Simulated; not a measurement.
The numbers below are computed, except where a source is named.
Species: Rb I. Configuration: [Kr] 5s1 (the NIST ground configuration). Level of theory: scalar-relativistic Kohn-Sham, exchange-only B88, spin-polarised, spherical densities, point nucleus; open shells are filled with parallel spins first (spin-orbit coupling, left out, can overturn this in heavy ions) (a radial shooting solver on a logarithmic mesh with Libxc functionals).

Normalised radial functions P(r) = r R(r), r in bohr:

r	3d down	4s down
0.001836	0.0000	0.0399
0.002468	0.0000	0.0518
0.003345	0.0000	0.0671
0.004497	0.0001	0.0852
0.006094	0.0002	0.1071
0.00826	0.0005	0.1313
0.0111	0.0012	0.1547
0.01505	0.0028	0.1738
0.02023	0.0063	0.1801
0.02742	0.0142	0.1626
0.03687	0.0306	0.1100
0.04997	0.0652	0.0117
0.06772	0.1328	-0.1230
0.09105	0.2506	-0.2507
0.1234	0.4463	-0.3034
0.1659	0.7145	-0.2001
0.2248	1.0321	0.0757
0.3047	1.2953	0.3846
0.4097	1.3775	0.4731
0.5552	1.2147	0.1808
0.7465	0.8726	-0.3611
1.012	0.4834	-0.8327
1.371	0.1969	-0.9296
1.843	0.0563	-0.6783
2.498	0.0094	-0.3284
3.359	0.0009	-0.1056
4.552	0.0000	-0.0194
6.12	0.0000	-0.0019
8.295	0.0000	-0.0001
11.24	0.0000	0.0000
15.11	0.0000	0.0000

3d down: eigenvalue -102.73 eV, 0 radial nodes, <r> = 0.526 bohr, 90 % of the charge inside 0.857 bohr. 4s down: eigenvalue -30.794 eV, 3 radial nodes at r = 0.0514, 0.209, 0.618 bohr, <r> = 1.45 bohr, 90 % of the charge inside 2.15 bohr.

Timing: the calculation behind this took 0.25 s (wall time) on one thread (processor not recorded).
